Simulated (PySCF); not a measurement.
GeH5O4, charge +1. Atoms are numbered in the order given.

```xyz
10

O      0.1631    -0.2709     1.7585
Ge     0.1727    -0.0403     0.0501
O      0.1731    -1.3921    -1.0322
O      0.9132     1.4353    -0.4516
O     -1.7155     0.3475    -0.3843
H     -0.0305    -1.1635     2.0900
H      0.9727    -1.5441    -1.5624
H      1.4382     1.9069     0.2169
H     -2.0908     1.2447    -0.3092
H     -2.0867    -0.1130    -1.1617
```
Charge +1, spin multiplicity 1.

Geometry optimised at B3LYP-D3(BJ)/def2-SVP. The isomer is the one that the SMILES or the coordinates give; other isomers of the formula were not compared. One conformer was computed; it need not be the lowest.

Method: PySCF with B3LYP/def2-TZVP.

ESP charges are fitted to the potential on shells at 1.4 to 2.0 van der Waals radii. Atomic charges (e):

```json
[
 {"atom": "O1", "meta-Löwdin": "…", "ESP fit": "-0.60", "Mulliken": "-0.46", "IAO": "-0.71", "Löwdin": "-0.14"},
 {"atom": "Ge2", "meta-Löwdin": "1.58", "ESP fit": "1.05", "Mulliken": "1.00", "IAO": "1.64", "Löwdin": "0.34"},
 {"atom": "O3", "meta-Löwdin": "…", "ESP fit": "-0.61", "Mulliken": "-0.50", "IAO": "-0.73", "Löwdin": "-0.16"},
 {"atom": "O4", "meta-Löwdin": "…", "ESP fit": "-0.63", "Mulliken": "-0.47", "IAO": "-0.72", "Löwdin": "-0.15"},
 {"atom": "O5", "meta-Löwdin": "-0.53", "ESP fit": "-0.60", "Mulliken": "-0.50", "IAO": "-0.57", "Löwdin": "0.02"},
 {"atom": "H6", "meta-Löwdin": "…", "ESP fit": "0.46", "Mulliken": "0.36", "IAO": "0.41", "Löwdin": "0.21"},
 {"atom": "H7", "meta-Löwdin": "…", "ESP fit": "0.46", "Mulliken": "0.37", "IAO": "0.41", "Löwdin": "0.21"},
 {"atom": "H8", "meta-Löwdin": "…", "ESP fit": "0.48", "Mulliken": "0.37", "IAO": "0.41", "Löwdin": "0.21"},
 {"atom": "H9", "meta-Löwdin": "…", "ESP fit": "0.49", "Mulliken": "0.41", "IAO": "0.43", "Löwdin": "0.23"},
 {"atom": "H10", "meta-Löwdin": "…", "ESP fit": "0.48", "Mulliken": "0.42", "IAO": "0.44", "Löwdin": "0.23"}
]
```

Task: What belongs in the gaps? (The exact figures need the calculation; the answer reports its results.)

Result: 
- O1, meta-Löwdin: -0.67
- O3, meta-Löwdin: -0.69
- O4, meta-Löwdin: -0.68
- H6, meta-Löwdin: 0.39
- H7, meta-Löwdin: 0.39
- H8, meta-Löwdin: 0.39
- H9, meta-Löwdin: 0.41
- H10, meta-Löwdin: 0.42
